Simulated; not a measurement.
All-electron atom: Dy2+ in [Kr] 4d10 4f10 5s1.5 5p6 5f0.5 (fractional occupations, a model configuration).

Method: scalar-relativistic Kohn-Sham, BLYP, spin-unpolarised, spherical densities, finite nucleus; Fermi nuclear charge, rms radius 5.2218 fm; computed with a radial shooting solver on a logarithmic mesh with Libxc functionals.

Energy parts (eV):
part                      energy
total                 -330761.16
kinetic                356791.22
electron-nucleus      -808170.89
Hartree                127782.96
exchange-correlation    -7164.45

Orbitals (lengths in bohr, moments of r in powers of bohr; r(max) is where P^2 peaks):
orbital  occ.  eigenvalue (eV)      <r^4>   r(max)      <r^2>
1s          2        -53676.21  9.915e-07  0.01338  0.0006094
2s          2        -8954.550  0.0001559  0.07604   0.009520
2p          6        -7948.731  0.0001174  0.06168   0.007705
3s          2        -2007.373   0.005958   0.2154    0.06286
3p          6        -1698.531   0.006266   0.2117    0.06313
3d         10        -1301.066   0.004954   0.1729    0.05282
4s          2        -411.8956     0.1465   0.4940     0.3172
4p          6        -310.2460     0.1933   0.5160     0.3592
4d         10        -171.7722     0.3056   0.5345     0.4323
5s        1.5         -67.5949      5.221    1.155      1.875
5p          6         -43.5974      10.49    1.315      2.603
4f         10         -21.8195      2.804   0.5390     0.9676
5f        0.5          -5.4163       2990    5.636      44.49

The highest occupied level is 5f at -5.416 eV. The density falls to 0.001 e/bohr^3 at r = 3.45 bohr.

Timing: the run behind this took 0.17 s on one thread (processor not recorded).
